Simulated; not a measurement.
Two isomers of C2H7ClOSi: A = `CO[SiH2]CCl`, B = `CC(O)([SiH3])Cl`.

Isolated molecules relaxed with PBE0-D4/def2-TZVP; ΔE leaves out vibrations. CCSD(T)/CBS is the MP2 limit (def2-TZVPP, def2-QZVPP) plus CCSD(T) − MP2 in def2-TZVPP, frozen cores. DFT in def2-TZVPP. B3LYP here is the variant with VWN-RPA as its local correlation; programs differ in this. One conformer a species, not always the lowest.

A:

```xyz
12

C     0.979    1.333    1.022
O    -0.016    0.353    1.225
Si   -1.048   -0.203    0.088
C    -0.245   -1.461   -1.057
Cl    1.060   -0.682   -2.001
H     1.189    1.810    1.981
H     1.898    0.880    0.640
H     0.651    2.101    0.313
H    -2.148   -0.886    0.814
H    -1.559    0.915   -0.750
H    -0.964   -1.872   -1.769
H     0.202   -2.288   -0.505
```

B:

```xyz
12

C    -0.988   -1.138    0.109
C    -0.412    0.254    0.126
O    -1.111    1.011   -0.801
Si    1.480    0.336   -0.118
Cl   -0.669    0.957    1.816
H    -0.511   -1.767    0.860
H    -0.832   -1.577   -0.880
H    -2.061   -1.096    0.308
H    -0.750    1.904   -0.824
H     1.850    1.775   -0.162
H     1.822   -0.299   -1.419
H     2.182   -0.359    0.986
```

Task: Which is lower in electronic energy at CCSD(T)/CBS, and by how much? (An estimate is asked.)

Result: The calculation gave: A, by 24.5 kcal/mol.

Task: Give E(B) − E(A) in kcal/mol with r2SCAN-D4, MP2/def2-TZVPP, PBE-D4, CCSD(T)/def2-SVP, HF/def2-TZVPP, CCSD(T)/def2-TZVPP, B3LYP. (Best estimate.)

Result: Computed: r2SCAN-D4 22.7, MP2/def2-TZVPP 24.5, PBE-D4 20.4, CCSD(T)/def2-SVP 18.5, HF/def2-TZVPP 31.2, CCSD(T)/def2-TZVPP 24.4, B3LYP 25.9. None reverses the order clearly.

Task: Does the order hold for the free energy at 298.15 K (harmonic terms from PBE0-D4)? (An estimate is asked.)

Result: the program gave: Yes: G(B) − G(A) = +23.9 kcal/mol, for one conformer each.

Largest T1 diagnostic: 0.011.

Leaving LDA and LC-ωPBE aside and taking each functional with its dispersion term where it has one, the values, not all of them listed here, spread over 7.6 kcal/mol, from revPBE-D4 to BHLYP-D4. LDA lies −3.0 kcal/mol from PBE without D4. In def2-TZVPP, CCSD(T) changes the Hartree–Fock value by −6.8 kcal/mol (the triples alone add −1.5 kcal/mol) and MP2 changes it by −6.6 kcal/mol.

Wall times of runs on species here (12 atoms): revPBE-D4/def2-TZVPP single point (2 runs), 2.1 to 2.8 s each; PBE-D4/def2-TZVPP single point (2 runs), 2.6 to 4.3 s each; BHLYP-D4/def2-TZVPP single point (2 runs), 3.4 to 8 s each; CCSD(T)/def2-SVP single point (2 runs), 5.5 to 8 s each; PBE0-D4/def2-TZVP relaxation (2 runs), 41 to 52 s each; CCSD(T)/def2-TZVPP single point (2 runs), 3.3 to 4.7 min each. They ran on 4 threads of Arm Neoverse V1 or Arm Neoverse V2. The hosts were shared, so the times are rough. The program was a development build.
